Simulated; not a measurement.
The numbers below are computed, except where a source is named.
Question: Coulomb parameter of the 5d shell of the mercury ion Hg2+ in the model configuration [Xe] 4f14 5d8 6p2, as a second difference U = [E(n + 0.25) + E(n - 0.25) - 2 E(n)] / (0.25)^2 with all orbitals relaxed. "Bare": the charge of the atom changes with n. "Screened": the 6p shell takes up the change at fixed total charge, which measures U(5d,5d) + U(6p,6p) - 2 U(5d,6p). Level of theory: Dirac Kohn-Sham, PBE, spin-unpolarised, spherical densities, finite nucleus; open shells are shared between the two j in proportion to 2j + 1; Fermi nuclear charge, rms radius 5.4648 fm (a radial shooting solver on a logarithmic mesh with Libxc functionals). Estimate both.

Answer: U(bare) = 13.382 eV, U(screened by 6p) = 2.668 eV.

Timing: 5 timed runs behind this needed 0.12 to 0.13 s of wall time each (median 0.13 s), on one thread (processor not recorded).
